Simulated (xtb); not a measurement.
Input for xtb:
```
$ xtb mol.xyz --gfn 2 --opt vtight --json

# file mol.xyz
2

Ge     0.04032879    -0.06150217    -1.06583102
Se    -0.06900646     0.03254326     1.09876310
```

What does this run give for the total energy at the end of the optimisation, dipole moment?


```
Quantity                                           Result
-------------------------------------------  ------------
total energy at the end of the optimisation  -5.163388 Ha
dipole moment                                      5.56 D
```
